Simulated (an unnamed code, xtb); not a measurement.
**A geometry optimisation of C8H6BF3Se with r2SCAN-D4/def2-SVP**

The starting geometry of this gas-phase singlet was built from a drawn formula by distance geometry and a force field; its bonds are those of `FC1(F)C=CC2=C([SeH])[C@]1(F)BC=C2`.

| atom | x (Å) | y (Å) | z (Å) |
| --- | --- | --- | --- |
| C | -0.8373 | -2.3831 | -1.0361 |
| C | -0.7058 | -2.3073 | 0.4988 |
| C | -0.4097 | -1.1167 | 1.1420 |
| C | -0.3708 | 0.1688 | 0.2866 |
| C | -0.8645 | -0.1278 | -0.9148 |
| C | -0.0682 | -1.1761 | -1.6836 |
| C | 1.5719 | 0.9343 | -1.0711 |
| C | 0.9252 | 0.8583 | 0.1744 |
| B | 0.9272 | -0.0208 | -2.2435 |
| F | -0.3404 | -3.5677 | -1.5222 |
| F | -2.2105 | -2.3150 | -1.4365 |
| F | 1.1203 | -1.6353 | -1.1118 |
| Se | -2.0398 | 1.1401 | -1.7348 |
| H | -0.7923 | -3.2033 | 1.0540 |
| H | -0.2304 | -1.1179 | 2.1806 |
| H | -3.2974 | 0.3160 | -1.3086 |
| H | 1.5447 | -0.1954 | -3.2737 |
| H | 2.4808 | 1.4761 | -1.1988 |
| H | 1.3570 | 1.3603 | 1.0097 |

Question: Predict what becomes of its bonds when it is optimised with r2SCAN-D4/def2-SVP.

Answer: It rearranges, giving a structure given below by its coordinates. Distances that change by over a tenth: C4–C5 (1.33 → 1.55 Å). Contacts that open: C6–B9 (1.62 → 2.57 Å). Contacts that close: C4–C6 (2.40 → 1.54 Å), C5–B9 (2.23 → 1.60 Å).

The energy falls by 5.91 eV over 24 steps:

| step | E − E(last) (eV) |
| --- | --- |
| 1 | 5.913 |
| 4 | 3.757 |
| 6 | 3.246 |
| 9 | 1.874 |
| 11 | 1.317 |
| 14 | 0.469 |
| 16 | 0.121 |
| 19 | 0.008 |
| 21 | 0.001 |
| 24 | 0.000 |

Final geometry (Å):

```tsv
atom	x (Å)	y (Å)	z (Å)
C	-0.7753	-2.5594	-0.7274
C	-1.2772	-2.0900	0.6118
C	-0.7060	-0.9244	0.9619
C	0.1848	-0.3847	-0.0968
C	-0.3943	-0.0649	-1.4971
C	0.1316	-1.4265	-1.2339
C	1.7235	1.2041	-0.9986
C	1.4059	0.4276	0.0767
B	0.6989	0.9253	-2.1144
F	-0.0482	-3.7029	-0.6175
F	-1.7888	-2.8301	-1.5958
F	1.2406	-1.8532	-1.8771
Se	-2.2125	0.4446	-1.9116
H	-2.0141	-2.6661	1.1753
H	-0.9095	-0.3805	1.8887
H	-2.8416	-0.4677	-0.9386
H	0.6965	1.2990	-3.2591
H	2.6401	1.7991	-1.0280
H	2.0054	0.3381	0.9922
```

From the same start GFN2-xTB reaches the same bonding as this run.

The end wasn't checked by frequencies. Run with the unnamed code, 100 s on 8 threads of Intel(R) Xeon(R) Platinum 8259CL CPU @ 2.50GHz (Skylake/Cascade Lake), with other jobs on the host.
